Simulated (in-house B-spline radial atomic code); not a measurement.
How numerical settings move a run on Cf II (Cf+), [Rn] 5f10 7s1. Computed with a B-spline radial code for spherical atoms: Dirac-Hartree-Fock, average of configuration, Fermi nucleus of rms radius 5.84348 fm.

Command:
```bash
python run_scf.py task.json out
```
Settings of the sound reference run:
```
Z                98
electrons        97
configuration    [Rn] 5f10 7s1
hamiltonian      dirac
method           hf
spin_polarised   False
nucleus          fermi
rms_radius       5.843483
mass_number      251
atomic_mass      251.0796
speed_of_light   137.036
knot_spacing     0.22
spline_order     8
gauss_points     12
box_radius       35.29
max_iterations   70
damping          0.5
damped_steps     3
diis_vectors     10
tolerance        1e-08
start            Thomas-Fermi
```

Run time, properties included: 3 s on 1 thread of Arm Neoverse N1 (shared host).

It converges in 11 iterations to -33059.186124 hartree, with 7s1/2 at -11.3211 eV. The other runs change the listed settings, some to values that make no sense; their results aren't properties of the atom or ion. Radii are in bohr (the nuclear one in fm), a minus after a letter asks for a j subshell, and «unchanged» means within 1e-8 hartree. The run stops when the residual is below 10 × tolerance × max(1, Z/10), or a noise floor if that is larger, and the energy moves by less than 1e-8 × √|E| hartree; so very loose and very tight tolerances often act alike.

| changed settings | outcome |
| --- | --- |
| max_iterations = 2 | not converged after 2 iterations, last residual 5.4e-01, last energy +6.70e+00 hartree from the reference |
| damping = 0.95 | converged in 13 iterations, energy unchanged |
| max_iterations = 60, diis_vectors = 2, start = bare nucleus | converged in 19 iterations, energy unchanged, 7s1/2 level +9.1e-06 eV |
| spin_polarised = True | stopped with error: spin polarisation is not served with the Dirac Hamiltonian |
| max_iterations = 5 | not converged after 5 iterations, last residual 2.1e-02, last energy +5.01e-03 hartree from the reference |
| box_radius = 10.59 | converged in 11 iterations, energy +1.66e-04 hartree from the reference, 7s1/2 level +4.1e-03 eV (the program warns: 7s1/2 reaches the box edge) |
| box_radius = 1.41 | converged in 9 iterations, energy +1.02e+02 hartree from the reference, 7s1/2 level +6.6e+02 eV (the program warns: 7s1/2 has a positive eigenvalue: unbound, held by the box; 5d3/2 has a positive eigenvalue: unbound, held by the box) |
| box_radius = 7.06 | converged in 10 iterations, energy +1.25e-02 hartree from the reference, 7s1/2 level +3.2e-01 eV (the program warns: 7s1/2 reaches the box edge; 6p1/2 reaches the box edge) |
| max_iterations = 50, damped_steps = 0, diis_vectors = 4 | converged in 11 iterations, energy unchanged, 7s1/2 level +2.9e-06 eV |
| max_iterations = 8 | not converged after 8 iterations, last residual 4.3e-04, last energy +7.14e-06 hartree from the reference |
| spline_order = 5, max_iterations = 75, start = bare nucleus | converged in 14 iterations, energy +1.24e-03 hartree from the reference, 7s1/2 level +3.2e-05 eV |
| electrons = 99, configuration = [Rn] 5f10 7s3, max_iterations = 50 | stopped with error: shell 7s holds at most 2 electrons |
| knot_spacing = 0.75, gauss_points = 16, first_knot = 0.000102, max_iterations = 100, diis_vectors = 1 | not converged after 100 iterations, last residual 1.7e+00, last energy +8.72e+01 hartree from the reference |
| damping = 0.8 | converged in 13 iterations, energy unchanged, 7s1/2 level +5.5e-06 eV |
| spline_order = 3, box_radius = 70.58, max_iterations = 100, diis_vectors = 0, start = bare nucleus | converged in 27 iterations, energy +1.46e+00 hartree from the reference, 7s1/2 level +2.0e-02 eV |

(1) What happens with damping = 0?

(2) What happens with electrons = 98, configuration = [Rn] 5f10 7s1 8s-1, max_iterations = 50?

(3) What happens with box_radius = 2.12?

(4) What happens with box_radius = 3.53?

Results:

(1) Converged in 13 iterations, energy unchanged, 7s1/2 level +2.3e-06 eV.

(2) Stopped with error: j subshells need the Dirac Hamiltonian and l > 0.

(3) Converged in 10 iterations, energy +1.45e+01 hartree from the reference, 7s1/2 level +1.6e+02 eV (the program warns: 7s1/2 has a positive eigenvalue: unbound, held by the box; 6p3/2 has a positive eigenvalue: unbound, held by the box).

(4) Converged in 10 iterations, energy +9.19e-01 hartree from the reference, 7s1/2 level +1.9e+01 eV (the program warns: 7s1/2 has a positive eigenvalue: unbound, held by the box; 5d3/2 reaches the box edge).
